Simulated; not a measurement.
The numbers below are computed, except where a source is named.
At12+, configuration [Xe] 4f14 5d5.

Level of theory: scalar-relativistic Kohn-Sham, PBE, spin-polarised, spherical densities, finite nucleus; open shells are filled with parallel spins first (spin-orbit coupling, left out, can overturn this in heavy ions); Fermi nuclear charge, rms radius 5.5391 fm (a radial shooting solver on a logarithmic mesh with Libxc functionals).

Energy parts (hartree):
| part | energy |
|---|---|
| total | -22817.0313 |
| kinetic | 26054.3272 |
| electron-nucleus | -56594.9692 |
| Hartree | 8127.2123 |
| exchange-correlation | -403.6016 |

Orbitals (lengths in bohr, moments of r in powers of bohr; <r^-3> diverges for s and p1/2; r(90%) holds 90 % of the orbital's charge):
\begin{tabular}{lrrrrrr}
orbital & occ. & eigenvalue (hartree) & <r^-3> & r(90%) & <r^4> & <1/r> \\ \hline
1s up & 1 & -3530.552 & - & 0.0281 & 2.954e-07 & 107.2 \\
1s down & 1 & -3530.552 & - & 0.0281 & 2.954e-07 & 107.2 \\
2s up & 1 & -646.5580 & - & 0.100 & 0.00004197 & 25.21 \\
2s down & 1 & -646.5261 & - & 0.100 & 0.00004197 & 25.21 \\
2p up & 3 & -551.3138 & 34170 & 0.0961 & 0.00003568 & 21.86 \\
2p down & 3 & -551.2873 & 34180 & 0.0961 & 0.00003568 & 21.86 \\
3s up & 1 & -163.6014 & - & 0.243 & 0.001495 & 9.339 \\
3s down & 1 & -163.5884 & - & 0.243 & 0.001494 & 9.339 \\
3p up & 3 & -136.5634 & 8042 & 0.252 & 0.001696 & 8.375 \\
3p down & 3 & -136.5489 & 8042 & 0.252 & 0.001696 & 8.375 \\
3d up & 5 & -110.2024 & 953.3 & 0.237 & 0.001302 & 7.836 \\
3d down & 5 & -110.1785 & 953.2 & 0.237 & 0.001302 & 7.836 \\
4s up & 1 & -44.37973 & - & 0.519 & 0.03170 & 4.045 \\
4s down & 1 & -44.34990 & - & 0.519 & 0.03169 & 4.043 \\
4p up & 3 & -35.50845 & 2025 & 0.561 & 0.04279 & 3.618 \\
4p down & 3 & -35.48044 & 2024 & 0.561 & 0.04270 & 3.618 \\
4d up & 5 & -25.61844 & 214.8 & 0.602 & 0.05580 & 3.263 \\
4d down & 5 & -25.58520 & 214.8 & 0.601 & 0.05547 & 3.264 \\
4f up & 7 & -14.79535 & 45.48 & 0.651 & 0.07672 & 2.897 \\
4f down & 7 & -14.75525 & 45.63 & 0.648 & 0.07510 & 2.902 \\
5s up & 1 & -14.26097 & - & 1.09 & 0.6132 & 1.782 \\
5s down & 1 & -14.08086 & - & 1.08 & 0.6037 & 1.796 \\
5p up & 3 & -11.58215 & 451.7 & 1.21 & 0.9461 & 1.567 \\
5p down & 3 & -11.37284 & 459.6 & 1.21 & 0.9398 & 1.577 \\
5d up & 5 & -8.46298 & 40.91 & 1.42 & 1.747 & 1.324 \\
5d down & 0 & -8.24032 & 41.15 & 1.43 & 1.776 & 1.325 \\
\end{tabular}

The highest occupied level is 5d up at -230.29 eV. The electron density at the nucleus is 3.806e+06 e/bohr^3 (large components only). For comparison, the ionisation energy in NIST's Atomic Spectra Database is 236 eV (theoretical). In exact Kohn-Sham theory the highest level is minus the ionisation energy, but local and semilocal functionals leave it too shallow, through self-interaction and a potential that decays too fast; potentials with the right tail come closer. Spin moment in Bohr magnetons: 5. Summed over all electrons, <r^2> = 18.36 bohr^2, which gives a Langevin (diamagnetic) susceptibility term of -14.5 x 10^-6 cm^3/mol.

Run time: the run behind this took 0.35 s (wall time) on one thread (processor not recorded).
